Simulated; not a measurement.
The gradient vanishes at this geometry of InCl2 (point group C2v).

```xyz
3

In     0.5259    -0.0474     0.6103
Cl     1.2592     0.3665    -1.5900
Cl    -1.7851    -0.3191     0.9796
```
Charge 0, spin multiplicity 2.

A frequency calculation with r2SCAN/def2-TZVP with def2 ECPs, unrestricted follows. What does it show?

Minimum. Modes (cm⁻¹): 84, 320, 347. No other multiplicity that converged ends lower. At this point <S²> = 0.75. Spin–orbit coupling is left out, which matters for heavy atoms.
